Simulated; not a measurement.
Results of a calculation; reference values are marked as such.
Pu LVI, 39 electrons, occupied as [Kr] 4d3.

Code: a radial shooting solver on a logarithmic mesh with Libxc functionals. Model: non-relativistic Kohn-Sham, PBE, spin-polarised, spherical densities, point nucleus; open shells are filled with parallel spins first (spin-orbit coupling, left out, can overturn this in heavy ions); relativity is left out, which matters for an element this heavy.

Energy parts (hartree):
| part | energy |
|---|---|
| total | -24710.1606 |
| kinetic | 24707.9035 |
| electron-nucleus | -53842.7335 |
| Hartree | 4753.1247 |
| exchange-correlation | -328.4552 |

Orbitals (lengths in bohr, moments of r in powers of bohr; r(90%) holds 90 % of the orbital's charge):
| orbital | occ. | eigenvalue (hartree) | <1/r> | r(90%) |
|---|---|---|---|---|
| 1s up | 1 | -3969.473 | 93.44 | 0.0286 |
| 1s down | 1 | -3969.468 | 93.44 | 0.0286 |
| 2s up | 1 | -781.1745 | 22.20 | 0.103 |
| 2s down | 1 | -780.9728 | 22.20 | 0.103 |
| 2p up | 3 | -759.9880 | 22.24 | 0.0913 |
| 2p down | 3 | -759.8322 | 22.24 | 0.0913 |
| 3s up | 1 | -274.6123 | 8.911 | 0.239 |
| 3s down | 1 | -274.4949 | 8.917 | 0.238 |
| 3p up | 3 | -264.6186 | 8.871 | 0.231 |
| 3p down | 3 | -264.5076 | 8.874 | 0.230 |
| 3d up | 5 | -246.3269 | 8.798 | 0.206 |
| 3d down | 5 | -246.1739 | 8.798 | 0.206 |
| 4s up | 1 | -133.2882 | 4.526 | 0.449 |
| 4s down | 1 | -132.8698 | 4.519 | 0.450 |
| 4p up | 3 | -128.6899 | 4.478 | 0.447 |
| 4p down | 3 | -128.2647 | 4.472 | 0.447 |
| 4d up | 3 | -120.5369 | 4.383 | 0.436 |
| 4d down | 0 | -120.0971 | 4.380 | 0.436 |

The highest occupied level is 4d up at -3280.0 eV. The spin density at the nucleus is -5.746 e/bohr^3 (1s -1.130, 2s -5.259, 3s -8.527, 4s 9.169). For comparison, the ionisation energy in NIST's Atomic Spectra Database is 3366 eV (theoretical). In exact Kohn-Sham theory the highest level is minus the ionisation energy; the functional's error, spin-orbit coupling or QED terms that a run lacks, the filling of open shells and the uncertainty of a tabulated value can all part the two. The density falls to 0.001 e/bohr^3 at r = 0.84 bohr. Spin moment in Bohr magnetons: 3.

Cost: the run behind this needed 0.14 s on one thread (processor not recorded).
